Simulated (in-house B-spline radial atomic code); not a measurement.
Checks on a self-consistent run for Rf V (Rf4+), [Xe] (4f5/2)6 (4f7/2)7 (5d3/2)4 (5d5/2)5 5f14 6s2 6p6 7s2. Computed with a radial B-spline atomic code at the basis-set limit: Dirac-Hartree-Fock, average of the jj configuration, Fermi nucleus of rms radius 5.95324 fm.

| orbital | q | ε (Eh) | <1/r> | <r²> | small-component weight |
| --- | --- | --- | --- | --- | --- |
| 1s1/2 | 2 | -5812.43888 | 155.764 | 0.000181326 | 0.17074 |
| 2s1/2 | 2 | -1151.11758 | 40.6531 | 0.00261125 | 0.041338 |
| 2p1/2 | 2 | -1114.61712 | 40.7527 | 0.0017412 | 0.041654 |
| 2p3/2 | 4 | -850.11675 | 26.2977 | 0.00289103 | 0.033142 |
| 3s1/2 | 2 | -307.82639 | 14.5214 | 0.0170228 | 0.014437 |
| 3p1/2 | 2 | -290.98744 | 14.4524 | 0.0150833 | 0.014432 |
| 3p3/2 | 4 | -227.55451 | 10.6231 | 0.0210355 | 0.011942 |
| 3d3/2 | 4 | -201.78140 | 10.5015 | 0.0155842 | 0.011792 |
| 3d5/2 | 6 | -189.99553 | 9.84333 | 0.0171183 | 0.011225 |
| 4s1/2 | 2 | -88.07401 | 6.22166 | 0.0768197 | 0.0054892 |
| 4p1/2 | 2 | -80.14623 | 6.11993 | 0.0753942 | 0.0053983 |
| 4p3/2 | 4 | -62.27488 | 4.84212 | 0.099394 | 0.0044953 |
| 4d3/2 | 4 | -49.93217 | 4.66766 | 0.09575 | 0.0042624 |
| 4d5/2 | 6 | -46.69653 | 4.42659 | 0.103225 | 0.0040356 |
| 4f5/2 | 6 | -30.56594 | 4.20067 | 0.0904291 | 0.0036866 |
| 4f7/2 | 7 | -29.63484 | 4.09493 | 0.0953665 | 0.0035693 |
| 5s1/2 | 2 | -23.38373 | 2.83248 | 0.308336 | 0.0019433 |
| 5p1/2 | 2 | -19.95009 | 2.72158 | 0.325887 | 0.0018373 |
| 5p3/2 | 4 | -15.06319 | 2.23804 | 0.426568 | 0.0014905 |
| 5d3/2 | 4 | -10.00814 | 2.02611 | 0.500941 | 0.001264 |
| 5d5/2 | 5 | -9.25368 | 1.93418 | 0.540612 | 0.0011887 |
| 5f5/2 | 6 | -3.30344 | 1.53174 | 0.841336 | 0.00078407 |
| 5f7/2 | 8 | -3.11315 | 1.50129 | 0.893822 | 0.00076971 |
| 6s1/2 | 2 | -5.36546 | 1.23065 | 1.37879 | 0.00052839 |
| 6p1/2 | 2 | -4.11499 | 1.13067 | 1.61027 | 0.00045835 |
| 6p3/2 | 4 | -3.14714 | 0.916588 | 2.24727 | 0.00032512 |
| 7s1/2 | 2 | -1.58552 | 0.512022 | 6.90644 | 0.00011135 |

Electron-electron repulsion V_ee = 13276.7445 hartree.

Problem. What total energy follows from the eigenvalues?

Solution. The eigenvalues count the repulsion twice, so E = Σqε - V_ee = -25380.714 - 13276.745 = -38657.458 hartree; the run printed -38657.458.

Problem. Does the Dirac virial theorem hold?

Solution. For a point nucleus E = -2c²Σq·w, with w the small-component weight. Here Σq·w = 1.0271 and c = 137.0360, so the ratio E/(-2c²Σq·w) is 1.002160; the finite nucleus accounts for the departure from 1.

Problem. What diamagnetic shielding (Lamb formula) and susceptibility (Langevin formula) do the radii give?

Solution. σ = (α²/3)Σq<1/r> = 992.636/(3·137.036²) = 17620 ppm, and χ = -0.79199×10⁻⁶·Σq<r²> = -41.11×10⁻⁶ cm³/mol with Σq<r²> = 51.909 bohr². Both are non-relativistic formulas without the paramagnetism of open shells; for so heavy an element the full relativistic shielding is larger by tens of per cent and can be twice as large.

Timing: the run behind this needed 1.9 s on one thread (processor not recorded).
